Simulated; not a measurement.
C8H18F2N2W⁺, that is W(NtBu)2F2 with one electron fewer. Total charge 1; doublet. Geometry PBE-D4/def2-SVP, that of the neutral singlet; atoms count from 1.

Cartesian coordinates in Å:
```
W -1.662 1.383 0.220
N 0.037 1.827 0.084
C 1.477 1.781 -0.046
C 1.879 0.716 -1.084
C 2.088 1.451 1.331
C 1.945 3.175 -0.518
H 1.396 0.920 -2.061
H 2.978 0.710 -1.231
H 1.572 -0.294 -0.749
H 3.196 1.439 1.273
H 1.785 2.206 2.082
H 1.746 0.457 1.682
H 1.496 3.425 -1.500
H 1.639 3.952 0.210
H 3.049 3.201 -0.618
N -1.833 -0.370 0.138
C -1.498 -1.775 0.044
C -0.352 -2.099 1.024
C -1.081 -2.096 -1.406
C -2.759 -2.579 0.423
H -0.640 -1.832 2.060
H -0.107 -3.180 0.996
H 0.562 -1.530 0.762
H -0.848 -3.175 -1.515
H -1.898 -1.842 -2.110
H -0.184 -1.513 -1.693
H -3.076 -2.340 1.458
H -3.595 -2.332 -0.260
H -2.560 -3.669 0.358
F -2.533 2.087 -1.316
F -2.218 1.898 1.963
```

In the def2 sets W takes a core potential; there is no spin–orbit coupling.

Q: Estimate the Mulliken populations of the heavy atoms from the PBE0/def2-SVP orbitals of the program.

A: 
```csv
atom,charge (e),spin (α − β),d electrons
W1,1.40,-0.25,3.76
N2,-0.31,0.52,–
C3,-0.32,-0.01,–
C4,-0.01,0.04,–
C5,0.00,0.01,–
C6,-0.01,0.04,–
N16,-0.31,0.53,–
C17,-0.32,-0.01,–
C18,-0.01,0.03,–
C19,0.00,0.01,–
C20,-0.01,0.04,–
F30,-0.31,0.00,–
F31,-0.31,0.00,–
```
Mulliken values depend strongly on the basis.

Q: Where does the spin sit?

A: Summed by element: W -0.25, N 1.05, C 0.16, H 0.03, F 0.01, of 1 unpaired in all. Largest on single atoms: N16 0.53, N2 0.52, W1 -0.25.

Q: And the Mayer bond orders between heavy atoms (over 0.3)?

A: W1–N2 1.83 (1.76 Å); W1–N16 1.81 (1.76 Å); W1–F30 1.03 (1.90 Å); W1–F31 1.03 (1.90 Å); N2–C3 0.88 (1.45 Å); C3–C4 1.00 (1.54 Å); C3–C5 1.02 (1.54 Å); C3–C6 0.99 (1.54 Å); N16–C17 0.88 (1.45 Å); C17–C18 1.01 (1.54 Å); C17–C19 1.01 (1.54 Å); C17–C20 0.99 (1.54 Å).
